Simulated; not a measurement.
Reactions of CH3BClFZn (`[F][Zn][CH2]BCl`).

Calculated with an electronic-structure code (gas phase, PBE0-D4/def2-TZVP geometries, no zero-point term in ΔE). CBS: MP2 limit from def2 TZ/QZ plus the TZ coupled-cluster correction, frozen cores. This one scheme is used for every species. Elements past krypton have def2 core potentials. For Ge, Te outer-core shells are correlated without core-valence functions, which leaves a few kJ/mol of doubt a bond. Scalar relativity is left out up to krypton. Each species was taken in one conformer, which may not be the lowest.

```tsv
reaction	CCSD/CBS(def2) (kJ/mol)
`[F][Zn][CH2]BCl` + CH₃OH → `COBCl` + `[CH3][Zn][F]`	-107
`[F][Zn][CH2]BCl` + `O=CO` → `O=CBCl` + `O[CH2][Zn][F]`	213
`[F][Zn][CH2]BCl` + `ClC1CO1` → `ClBC1CO1` + `[F][Zn][CH2]Cl`	55
`[F][Zn][CH2]BCl` + H₂S → `[F][Zn][CH2]S` + `BCl`	108
`[F][Zn][CH2]BCl` + `COCS` → `SCOBCl` + `C[CH2][Zn][F]`	-119
`[F][Zn][CH2]BCl` + `[OH][GeH3]` → `ClBC[O][GeH3]` + `[F][ZnH]`	126
`[F][Zn][CH2]BCl` + H₂Te → `ClB[TeH]` + `[CH3][Zn][F]`	-22
`[F][Zn][CH2]BCl` + H₂ → `BCl` + `[CH3][Zn][F]`	17
`[F][Zn][CH2]BCl` + `O=C=N[SiH3]` → `O=C=NBCl` + `[F][Zn][CH2][SiH3]`	16
`[F][Zn][CH2]BCl` + CH₃NH₂ → `N[CH2][Zn][F]` + `CBCl`	49
```

**Question.** Give the CCSD(T)/CBS values in the same order. (Estimate.)

**Answer.** The program gave: -106, 215, 57, 108, -118, 128, -25, 22, 14, 50 kJ/mol.

Largest T1 diagnostic: 0.018, for `[F][ZnH]`.

Wall-clock times of runs on species here (2 to 11 atoms): PBE0-D4/def2-TZVP relaxation (28 runs), 0.15 to 47 s each; PBE0-D4/def2-TZVP vibrational analysis (22 runs), 0.15 s to 3.1 min each. They ran on 2 to 4 threads of various AMD EPYC, Arm Neoverse and Intel Xeon processors (where recorded). Some hosts were shared, so the times are rough. The program was a development build.
